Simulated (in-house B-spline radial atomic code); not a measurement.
# BHandHLYP excitations of neutral oganesson

Method: BHandHLYP. Computed with an all-electron radial atomic-structure program (B-spline basis): linear response of the closed shell [Rn] 5f14 6d10 7s2 7p6 with the functional's adiabatic kernel; scalar-relativistic (spin-free one-electron X2C), finite nucleus, no spin-orbit coupling, no double excitations, S, P, D and F terms only; shells from n = 5 respond. Only terms of natural parity with L up to 3 were computed.

Spin-orbit coupling is strong here, so these LS terms don't match observed levels.

Command:
```bash
python run_td.py task.json out
```
Settings (radii: box in bohr, nucleus in fm):
```
Z                        118
electrons                118
configuration            [Rn] 5f14 6d10 7s2 7p6
hamiltonian              x2c
method                   bhandhlyp
box_radius               75
rms_radius               6.13519
intervals                75
```

Run time, properties included: 14 s on 1 thread of Arm Neoverse N1, with other jobs on the host.

The lowest states, in the order of their Tamm-Dancoff energies; the method's threshold (minus the highest occupied level) is 9.218 eV. Labels give the largest channel, * marks a mixed state, and oscillator strengths are full-response dipole values. Semilocal kernels can invert the small singlet-triplet splittings of Rydberg terms. Energies in eV:

```json
{"state": "7p → 8s 3P", "full response": "6.174", "Tamm-Dancoff": "6.200", "oscillator strength": "-"}
{"state": "7p → 8s 1P", "full response": "6.579", "Tamm-Dancoff": "6.595", "oscillator strength": "0.541"}
{"state": "7p → 8p 3S", "full response": "?", "Tamm-Dancoff": "?", "oscillator strength": "-"}
{"state": "7p → 8p 3D", "full response": "?", "Tamm-Dancoff": "?", "oscillator strength": "-"}
{"state": "7p → 8p 1D", "full response": "8.185", "Tamm-Dancoff": "8.187", "oscillator strength": "-"}
{"state": "7p → 8p 1S", "full response": "8.351", "Tamm-Dancoff": "8.371", "oscillator strength": "-"}
```

Q: Where does 7p → 8p 3S lie?

A: At 8.094 eV in full response, 8.099 eV in Tamm-Dancoff.

Q: Where does 7p → 8p 3D lie?

A: At 8.173 eV in full response, 8.177 eV in Tamm-Dancoff.

Q: How large is the singlet-triplet splitting of 7p → 8s (P terms) in Tamm-Dancoff?

A: 0.395 eV, from the unrounded values.

Q: What polarisabilities and dispersion coefficient does the method give?

A: Dipole 44.07 bohr³, quadrupole 389.8 bohr⁵, C6 635.5 hartree·bohr⁶ for two such species. Recommended dipole value: 58 ± 6 bohr³ (Schwerdtfeger and Nagle, table of static dipole polarizabilities (2023 update)), which includes relativity and correlation.
